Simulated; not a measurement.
All-electron atom: Pm I in [Kr] 4d10 4f5 5p6 6s2 7s2 (not the ground configuration).

Calculated with a radial shooting solver on a logarithmic mesh with Libxc functionals: non-relativistic Kohn-Sham, exchange-only B88, spin-polarised, spherical densities, point nucleus; open shells are filled with parallel spins first (spin-orbit coupling, left out, can overturn this in heavy ions); relativity is left out, which matters for an element this heavy.

Energy parts (hartree):
total: -9652.2555
kinetic: 9652.2555
electron-nucleus: -22855.0382
Hartree: 3768.0326
exchange: -217.5054

Orbitals (lengths in bohr, moments of r in powers of bohr):
orbital  occ.  eigenvalue (hartree)      <r^4>
1s down     1             -1565.237  1.729e-06
1s up       1             -1565.237  1.729e-06
2s up       1             -246.7895  0.0002955
2s down     1             -246.7882  0.0002955
2p up       3             -234.1860  0.0001893
2p down     3             -234.1853  0.0001893
3s up       1             -54.10260    0.01132
3s down     1             -54.02860    0.01129
3p up       3             -48.56582    0.01047
3p down     3             -48.49810    0.01043
3d up       5             -38.24429   0.007764
3d down     5             -38.19505   0.007720
4s up       1             -11.12211     0.2842
4s down     1             -10.95745     0.2841
4p up       3              -9.00941     0.3303
4p down     3              -8.84468     0.3306
4d up       5              -5.27346     0.4869
4d down     5              -5.10889     0.4908
5p up       3              -1.34678      13.36
5p down     3              -1.27230      14.58
4f up       5              -0.84159      2.682
4f down     0              -0.69112      3.365
6s up       1              -0.33086      276.2
6s down     1              -0.31929      296.1
7s up       1              -0.05813       8400
7s down     1              -0.05610       9151

The highest occupied level is 7s down at -1.527 eV. The configuration is held as typed, so some empty levels lie below it. Virial ratio -V/T = 2.00000. Summed over all electrons, <r^2> = 220.0 bohr^2, which gives a Langevin (diamagnetic) susceptibility term of -174 x 10^-6 cm^3/mol. The spin density at the nucleus is -2.528 e/bohr^3 (1s -0.006, 2s -0.205, 3s -3.109, 4s 0.253, 6s 0.443, 7s 0.097).

Run time: the calculation behind this took 0.48 s of wall time on one thread (processor not recorded).
